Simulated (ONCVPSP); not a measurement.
## Pseudopotential generation for americium (Am): ONCV, LDA (Perdew-Wang 92), non-relativistic.

ONCVPSP 4.0.1 was run on this input:

```
# ATOM AND REFERENCE CONFIGURATION
# atsym  z   nc   nv     iexc    psfile
  Am 95.00   14    4  -001012      upf
#
#   n    l    f
    1    0    2.00
    2    0    2.00
    2    1    6.00
    3    0    2.00
    3    1    6.00
    3    2   10.00
    4    0    2.00
    4    1    6.00
    4    2   10.00
    4    3   14.00
    5    0    2.00
    5    1    6.00
    5    2   10.00
    5    3    6.00
    6    0    2.00
    6    1    6.00
    6    2    1.00
    7    0    0.50
#
# PSEUDOPOTENTIAL AND OPTIMIZATION
# lmax
    2
#
#   l,   rc,      ep,       ncon, nbas, qcut
    0    2.95    0.00    3    7    4.50
    1    2.25    0.00    4    7    6.60
    2    2.40    0.00    5   10    3.60
#
# LOCAL POTENTIAL
# lloc, lpopt,  rc(5),   dvloc0
    4    5    2.20    3.00
#
# VANDERBILT-KLEINMAN-BYLANDER PROJECTORs
# l, nproj, debl
    0    2    0.40
    1    2    1.70
    2    2    0.50
#
# MODEL CORE CHARGE
# icmod, fcfact, rcfact
    0    0.00    0.00
#
# LOG DERIVATIVE ANALYSIS
# epsh1, epsh2, depsh
   -3.00    5.00    0.02
#
# OUTPUT GRID
# rlmax, drl
    6.00    0.01
#
# TEST CONFIGURATIONS
# ncnf
    4
# nvcnf
#   n    l    f
    4
    6    0    2.00
    6    1    6.00
    6    2    1.00
    7    0    2.00
#
    4
    6    0    2.00
    6    1    6.00
    6    2    1.00
    7    0    1.00
#
    4
    6    0    2.00
    6    1    6.00
    6    2    1.00
    7    0    0.00
#
    4
    6    0    2.00
    6    1    6.00
    6    2    1.50
    7    0    1.50
#
```

Command:

```bash
oncvpspnr.x < Am.dat > Am.out
```

The program printed (shortened: citation, most of the input echo, consistency checks and plot data are left out):

```
ONCVPSP  (Optimized Norm-Conservinng Vanderbilt PSeudopotential)
scalar-relativistic version 4.0.1

#   n    l    f        energy (Ha)
    1    0    2.00    -3.9444134E+03
    2    0    2.00    -6.8900051E+02
    2    1    6.00    -6.6752040E+02
    3    0    2.00    -1.7574631E+02
    3    1    6.00    -1.6513057E+02
    3    2   10.00    -1.4523267E+02
    4    0    2.00    -4.5321610E+01
    4    1    6.00    -4.0365004E+01
    4    2   10.00    -3.1090054E+01
    4    3   14.00    -1.8185298E+01
    5    0    2.00    -1.0208788E+01
    5    1    6.00    -8.2466360E+00
    5    2   10.00    -4.7921866E+00
    5    3    6.00    -8.3854028E-01
    6    0    2.00    -1.7601631E+00
    6    1    6.00    -1.2108923E+00
    6    2    1.00    -4.5336811E-01
    7    0    0.50    -3.9745605E-01

Reference configufation results
  iterations    25
  all-electron total energy (Ha)   -2.76889367D+04

Begin loop to  construct optimized pseudo wave functions
and semi-local pseudopoentials for all angular momenta

Calculating optimized projector #   1

 for l=   0

    Fraction of norm inside rc  0.985391
    Optimizing pswf for qcut=   4.49 a_B^-1,  ecut=  10.10 Ha
    Residual kinetic energy error=  2.23D-07 Ha

    Energy error per electron        Cutoff
         Ha          eV             Ha
         0.01000     0.27211        1.97
         0.00100     0.02721        5.46
         0.00010     0.00272        7.06
         0.00001     0.00027        8.33

Calculating optimized projector #   2

 for l=   0

    Fraction of norm inside rc  0.189283
    Optimizing pswf for qcut=   4.49 a_B^-1,  ecut=  10.10 Ha
    Residual kinetic energy error=  5.93D-07 Ha

    Energy error per electron        Cutoff
         Ha          eV             Ha
         0.01000     0.27211        1.93
         0.00100     0.02721        5.76
         0.00010     0.00272        7.48
         0.00001     0.00027        8.71

   Wellstate for l =  1  n =  8
     eigenvalue =   0.4891
     asymptotic potential =   0.9891
     half-point radius =  5.3811

Calculating optimized projector #   1

 for l=   1

    Fraction of norm inside rc  0.798160
    Optimizing pswf for qcut=   6.60 a_B^-1,  ecut=  21.81 Ha
    Residual kinetic energy error=  1.72D-07 Ha

    Energy error per electron        Cutoff
         Ha          eV             Ha
         0.01000     0.27211        9.78
         0.00100     0.02721       13.44
         0.00010     0.00272       16.19
         0.00001     0.00027       18.41

Calculating optimized projector #   2

 for l=   1

    Fraction of norm inside rc  0.072528
    Optimizing pswf for qcut=   6.60 a_B^-1,  ecut=  21.81 Ha
    Residual kinetic energy error=  3.91D-07 Ha

    Energy error per electron        Cutoff
         Ha          eV             Ha
         0.01000     0.27211        8.65
         0.00100     0.02721       13.27
         0.00010     0.00272       16.46
         0.00001     0.00027       18.91

   Wellstate for l =  2  n =  7
     eigenvalue =   0.0466
     asymptotic potential =   0.5466
     half-point radius =  6.1759

Calculating optimized projector #   1

 for l=   2

    Fraction of norm inside rc  0.475898
    Optimizing pswf for qcut=   3.60 a_B^-1,  ecut=   6.47 Ha
    Residual kinetic energy error=  2.11D-04 Ha

    Energy error per electron        Cutoff
         Ha          eV             Ha
         0.01000     0.27211        4.15
         0.00100     0.02721        5.52
         0.00010     0.00272        8.14
         0.00001     0.00027       45.09

Calculating optimized projector #   2

 for l=   2

    Fraction of norm inside rc  0.156227
    Optimizing pswf for qcut=   3.60 a_B^-1,  ecut=   6.47 Ha
    Residual kinetic energy error=  1.78D-04 Ha

    Energy error per electron        Cutoff
         Ha          eV             Ha
         0.01000     0.27211        4.02
         0.00100     0.02721        5.43
         0.00010     0.00272        7.50
         0.00001     0.00027       19.65

Construct Vanderbilt / Kleinmman-Bylander projectors

B matrix Hermiticity error, ll=   0
   1   2    2.8422E-09

  Orthonormal projector coefficients  1.4526E+00 -5.8587E-01

B matrix Hermiticity error, ll=   1
   1   2   -1.3459E-08

  Orthonormal projector coefficients  1.9800E+01 -8.4435E-01

B matrix Hermiticity error, ll=   2
   1   2   -7.0005E-10

  Orthonormal projector coefficients  7.2175E-01 -5.3527E-01

Pseudoatom total energy  -31.549438

Diagnostic tests using Vanderbilt-Kleinman-Bylander pseudopotentials
  1 or more projectors used as specified by nproj input data

   l    rcore       rmatch      e in        delta e   norm test  slope test

   0   2.9551378   3.0448622  -1.7601631   0.0000005   1.0000057   1.0000059
   0   2.9551378   3.0448622  -0.3974561   0.0000024   1.0000066   0.9999717

   1   2.2577123   2.3262613  -1.2108923   0.0000001   1.0000000   1.0000002
   1   2.2577123   2.3262613   0.4891077  -0.0000000   1.0000000   1.0000000

   2   2.4112730   2.4844845  -0.4533681   0.0000000   1.0000000   1.0000000
   2   2.4112730   2.4844845   0.0466319   0.0000000   1.0000000   1.0000000

 Testing for bound ghosts
   n   l    E NL Schr. Eq   E Basis Diag.   E Cutoff

   1   0       -1.760163       -1.760155     21.96
   2   0       -0.397454       -0.395847     21.96

   2   1       -1.210892       -1.210884     43.78

   3   2       -0.453368       -0.452206     95.20

 Testing for highly-localized positive-energy ghosts
       l    <radius>/rc     E Basis Diag.   E Cutoff

       1        0.987411       29.441001     43.78  WARNING - GHOST(+)

Test configuration 0

   n   l     f        eae           eps        diff
   1   0  2.0000-3944.41336248
   2   0  2.0000 -689.00051433
   2   1  6.0000 -667.52040171
   3   0  2.0000 -175.74630518
   3   1  6.0000 -165.13056826
   3   2 10.0000 -145.23267019
   4   0  2.0000  -45.32161008
   4   1  6.0000  -40.36500386
   4   2 10.0000  -31.09005356
   4   3 14.0000  -18.18529783
   5   0  2.0000  -10.20878813
   5   1  6.0000   -8.24663601
   5   2 10.0000   -4.79218660
   5   3  6.0000   -0.83854028
   6   0  2.0000   -1.76016315   -1.76016261    5.41D-07
   6   1  6.0000   -1.21089228   -1.21089216    1.23D-07
   6   2  1.0000   -0.45336811   -0.45336811    0.00D+00
   7   0  0.5000   -0.39745605   -0.39745367    2.38D-06

    Total energies and differences
      AE_ref= -2.76889367D+04  AE_tst= -2.76889367D+04  dif=  0.00D+00
      PS_ref= -3.15494382D+01  PS_tst= -3.15494382D+01  dif= -2.84D-14
      PSP excitation error=  2.84D-14

Test configuration 1

   n   l     f        eae           eps        diff
   1   0  2.0000-3944.07835371
   2   0  2.0000 -688.66627035
   2   1  6.0000 -667.18609514
   3   0  2.0000 -175.41220901
   3   1  6.0000 -164.79646453
   3   2 10.0000 -144.89858383
   4   0  2.0000  -44.98750641
   4   1  6.0000  -40.03090118
   4   2 10.0000  -30.75596067
   4   3 14.0000  -17.85122097
   5   0  2.0000   -9.87502017
   5   1  6.0000   -7.91289351
   5   2 10.0000   -4.45853235
   5   3  6.0000   -0.50560941
   6   0  2.0000   -1.42804394   -1.42558033    2.46D-03
   6   1  6.0000   -0.88025188   -0.87904555    1.21D-03
   6   2  1.0000   -0.14191876   -0.14183859    8.02D-05
   7   0  2.0000   -0.13452807   -0.13465955   -1.31D-04

    Total energies and differences
      AE_ref= -2.76889367D+04  AE_tst= -2.76893313D+04  dif= -3.95D-01
      PS_ref= -3.15494382D+01  PS_tst= -3.19441958D+01  dif= -3.95D-01
      PSP excitation error=  1.51D-04

Test configuration 2

   n   l     f        eae           eps        diff
   1   0  2.0000-3944.29285870
   2   0  2.0000 -688.88033614
   2   1  6.0000 -667.40019528
   3   0  2.0000 -175.62620820
   3   1  6.0000 -165.01046739
   3   2 10.0000 -145.11257340
   4   0  2.0000  -45.20151514
   4   1  6.0000  -40.24490926
   4   2 10.0000  -30.96996273
   4   3 14.0000  -18.06521488
   5   0  2.0000  -10.08885028
   5   1  6.0000   -8.12670932
   5   2 10.0000   -4.67229826
   5   3  6.0000   -0.71899564
   6   0  2.0000   -1.64103331   -1.63994698    1.09D-03
   6   1  6.0000   -1.09248400   -1.09195573    5.28D-04
   6   2  1.0000   -0.34276698   -0.34274078    2.62D-05
   7   0  1.0000   -0.30624189   -0.30633729   -9.54D-05

    Total energies and differences
      AE_ref= -2.76889367D+04  AE_tst= -2.76891125D+04  dif= -1.76D-01
      PS_ref= -3.15494382D+01  PS_tst= -3.17253254D+01  dif= -1.76D-01
      PSP excitation error=  2.72D-05

Test configuration 3

   n   l     f        eae           eps        diff
   1   0  2.0000-3944.54116085
   2   0  2.0000 -689.12790483
   2   1  6.0000 -667.64782781
   3   0  2.0000 -175.87358766
   3   1  6.0000 -165.25785571
   3   2 10.0000 -145.35995367
   4   0  2.0000  -45.44889060
   4   1  6.0000  -40.49228393
   4   2 10.0000  -31.21732903
   4   3 14.0000  -18.31256275
   5   0  2.0000  -10.33587298
   5   1  6.0000   -8.37370780
   5   2 10.0000   -4.91921377
   5   3  6.0000   -0.96513120
   6   0  2.0000   -1.88622294   -1.88758144   -1.36D-03
   6   1  6.0000   -1.33595691   -1.33661518   -6.58D-04
   6   2  1.0000   -0.56860984   -0.56857878    3.11D-05

    Total energies and differences
      AE_ref= -2.76889367D+04  AE_tst= -2.76887153D+04  dif=  2.21D-01
      PS_ref= -3.15494382D+01  PS_tst= -3.13281257D+01  dif=  2.21D-01
      PSP excitation error=  6.77D-05

Test configuration 4

   n   l     f        eae           eps        diff
   1   0  2.0000-3944.04171891
   2   0  2.0000 -688.62893215
   2   1  6.0000 -667.14876720
   3   0  2.0000 -175.37528052
   3   1  6.0000 -164.75952631
   3   2 10.0000 -144.86153451
   4   0  2.0000  -44.95062266
   4   1  6.0000  -39.99401500
   4   2 10.0000  -30.71905607
   4   3 14.0000  -17.81434898
   5   0  2.0000   -9.83800444
   5   1  6.0000   -7.87583511
   5   2 10.0000   -4.42133865
   5   3  6.0000   -0.46870111
   6   0  2.0000   -1.39204249   -1.38942554    2.62D-03
   6   1  6.0000   -0.84616134   -0.84467979    1.48D-03
   6   2  1.5000   -0.11840363   -0.11825173    1.52D-04
   7   0  1.5000   -0.12288054   -0.12300499   -1.24D-04

    Total energies and differences
      AE_ref= -2.76889367D+04  AE_tst= -2.76893319D+04  dif= -3.95D-01
      PS_ref= -3.15494382D+01  PS_tst= -3.19447458D+01  dif= -3.95D-01
      PSP excitation error=  2.74D-05
```

oncvpspnr.x prints “scalar-relativistic version” in its banner although the run is non-relativistic.

The run took about 6.5 s on one core of a shared server CPU.
